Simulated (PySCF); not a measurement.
H3AlFNO (SMILES [NH2][Al]([OH])[F]), singlet, geometry from GFN2-xTB (such geometries of metal compounds can be far from the true shape).

PySCF was given this input:
```python
from pyscf import gto, scf, dft, tdscf

mol = gto.Mole()
mol.atom = '''
    Al    0.02872516   -0.01725957    0.01872178
    F     1.60534780   -0.14255131   -0.46416288
    O    -0.44353929   -0.67572208    1.44224094
    H    -0.45470422   -1.12520853    2.27321481
    N    -1.11967264    0.83223004   -1.02278124
    H    -2.09557534    0.95743659   -0.81144556
    H    -0.88525500    1.25527441   -1.90614538
'''
mol.basis = '6-31g'
mol.verbose = 4
mol.build()

mf = dft.RKS(mol)
mf.xc = 'camb3lyp'
mf.kernel()
td = mf.TDA()
td.nstates = 5
td.singlet = False
td.kernel()
td.analyze()
```

**Question.** What does this run give for the excitation energies found, dipole moment, number of basis functions, nuclear repulsion energy, total energy, HOMO energy?

**Answer.** 
* **excitation energies found**: 5.33, 6.51, 6.95, 7.07, 7.98 eV
* **dipole moment**: 2.22 D
* **number of basis functions**: 46
* **nuclear repulsion energy**: 160.9829 Eh
* **total energy**: -474.047916 Ha
* **HOMO energy**: -8.66 eV

**Question.** Roughly what does it cost on one core?

**Answer.** about 30 core-seconds (a rough figure).
